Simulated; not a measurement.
Cu(CNMe)(OH) (C₂H₄CuNO). The state is a singlet with charge 0. Geometry relaxed at PBE0-D4/def2-SVP.

```xyz
9

Cu    1.128    0.736   -1.693
C     0.212    0.045   -0.301
N    -0.386   -0.388    0.604
C    -1.105   -0.911    1.692
H    -0.922   -1.992    1.777
H    -2.182   -0.742    1.549
H    -0.787   -0.421    2.624
O     2.049    1.359   -3.079
H     1.993    2.315   -3.173
```

Problem. Estimate the harmonic wavenumbers at RKS PBE0-D4/def2-SVP (unscaled). Is this a minimum?

Solution. 4i, 77, 78, 189, 192, 361, 412, 416, 650, 685, 1065, 1127, 1128, 1431, 1454, 1456, 2342, 3065, 3170, 3171, 3908 cm⁻¹. Yes, no mode is imaginary beyond noise. Zero-point energy 157.8 kJ/mol. Run time 66 s (4 threads of Arm Neoverse V1 on a shared host).
